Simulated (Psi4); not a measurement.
CH4AlFO2 (SMILES C[O][Al]([OH])[F]), singlet, at a GFN2-xTB geometry (such geometries of metal compounds can be far from the true shape).

The Psi4 input:
```
memory 2 GB

molecule {
0 1
Al    0.02582713    0.42917901    0.31546089
F     1.02880439    1.71123044    0.05608969
O    -0.99950813    0.38112299    1.60759740
H    -1.24706961    0.90599618    2.35665290
O     0.14316986   -0.76331544   -0.80740913
C    -0.14305943   -1.98466053   -1.42783094
H    -0.52171638   -1.79578553   -2.43538704
H     0.77348822   -2.57620088   -1.49420480
H    -0.89063177   -2.54890801   -0.86738014
}

set {
  basis def2-svp
  freeze_core true
}

energy('ccsd')
print_variables()
```

Question: What total energy does CCSD/def2-SVP (Psi4) give?

Answer: -531.934122 Ha

Question: What number of basis functions does CCSD/def2-SVP give?

Answer: 94

Question: What nuclear repulsion energy does CCSD/def2-SVP give?

Answer: 226.8908 Eh

Question: Estimate the coupled-cluster correlation energy (without the perturbative part) that CCSD/def2-SVP returns for this input.

Answer: -0.7809 Eh
